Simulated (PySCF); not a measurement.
**How methods differ on the ionisation energy of Hs⁷⁷⁺**

Hs⁷⁷⁺ [Ar] 3d10 4s2 4p1 (2P) → Hs⁷⁸⁺ [Ar] 3d10 4s2 (1S), as a difference of total energies. Calculation: PySCF 2.14, in an uncontracted even-tempered set (17 s from 15 bohr⁻², ratio 2.5; 14 p from 19 bohr⁻², ratio 2.5; 7 d from 34 bohr⁻², ratio 2.5; 4 f from 87 bohr⁻², ratio 2.7; 4 g from 130 bohr⁻², ratio 2.7); the spin-free X2C one-electron Hamiltonian (Gaussian nucleus). Correlated levels: outer shells: [Ne] frozen; virtual orbitals above 40 to 60 times the deepest correlated orbital energy dropped. The calculations carry no spin-orbit coupling.

```json
{"method": "UHF", "ionisation energy (eV)": "6377.9"}
{"method": "LDA", "ionisation energy (eV)": "6381.5"}
{"method": "PBE", "ionisation energy (eV)": "6381.1"}
{"method": "PBE0", "ionisation energy (eV)": "6380.6"}
{"method": "r2SCAN", "ionisation energy (eV)": "6380.2"}
{"method": "M06", "ionisation energy (eV)": "6380.9"}
{"method": "TPSS", "ionisation energy (eV)": "6380.2"}
{"method": "MP2 (outer shells)", "ionisation energy (eV)": "6379.1"}
{"method": "SCS-MP2 (outer shells)", "ionisation energy (eV)": "6378.9"}
```

A first-order spin-orbit estimate (lowest level to lowest level, LS coupling) adds 427.3 eV.

Breit and QED terms and the two-electron picture change are absent.

First order in ζ underestimates the shift of j = l − 1/2 levels at high Z.

For comparison: 6950 ± 120 eV (theoretical estimate listed by NIST; NIST Atomic Spectra Database, ionization energies).
